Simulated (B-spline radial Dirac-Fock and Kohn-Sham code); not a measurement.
# Binding energies of Ac⁺ in different valence configurations

Method: relaxed Dirac-Fock hole states (ΔSCF) with Breit and QED corrections and a finite nucleus. Computed with an atomic code on a B-spline grid. Correlation energy is missing from these numbers.

Reference: the tabulated ground configuration [Rn] 7s2, with 2s 19867.6 eV, 2p3/2 15885.6 eV, 3p3/2 3937.9 eV, 5s 294.0 eV, 6p1/2 36.69 eV, 6p3/2 29.48 eV, Kα1 90881.4 eV, Kβ1 102829.1 eV, Lα1 12649.1 eV, Lβ2 15224.9 eV.

Shifts from the reference in eV.

```tsv
configuration	average energy	2s	2p3/2	3p3/2	5s	6p1/2	6p3/2	Kα1	Kβ1	Lα1	Lβ2
[Rn] 5f1 7s1	+4.80	-6.12	-6.09	-6.45	-6.37	-3.75	-3.31	+0.38	+0.73	+0.32	+0.28
[Rn] 7s1 7p1	+2.80	+1.13	+1.15	+1.16	+1.09	+1.09	+1.03	-0.02	-0.02	0.00	0.00
[Rn] 5f2	+11.20	-9.91	-9.88	-10.51	-10.43	-6.01	-5.24	+0.68	+1.31	+0.56	+0.52
[Rn] 6d1 7s1	+0.66	-1.83	-1.81	-1.80	-1.81	-1.35	-1.23	+0.08	+0.07	-0.01	-0.05
```
